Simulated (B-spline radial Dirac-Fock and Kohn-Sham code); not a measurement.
## EELS cross sections of the Pb M1 (3s) edge

System: the Pb atom, configuration [Xe] 4f14 5d10 6s2 6p2. These are calculated numbers from a radial B-spline solver; the model is the first Born approximation with generalised oscillator strengths from a Dirac-Hartree-Slater potential (longitudinal and transverse terms; continuum final states only, so no white lines or fine structure). The edge is taken at 3851.0 eV (tabulated value).

Edge shape dσ/dE in barn per eV:

```
E − edge (eV)  100 kV, 50 mrad  120 kV, 20 mrad  300 kV, 5 mrad
            1           0.0749           0.0294         0.00802
            3           0.0755           0.0290         0.00782
            6           0.0764           0.0287         0.00764
           10           0.0773           0.0286         0.00754
           15           0.0783           0.0286         0.00752
           20           0.0790           0.0287         0.00753
           30           0.0795           0.0288         0.00755
           40           0.0793           0.0287         0.00752
           50           0.0787           0.0284         0.00743
           65           0.0775           0.0279         0.00727
           80           0.0765           0.0275         0.00715
          100           0.0754           0.0270         0.00703
          125           0.0740           0.0265         0.00686
          150           0.0724           0.0258         0.00668
          200           0.0695           0.0247         0.00635
          250           0.0668           0.0236         0.00604
          300           0.0641           0.0225         0.00574
```

For the first setting the maximum lies 30 eV above the edge. The intensity 300 eV above the edge is 81 % of the maximum.
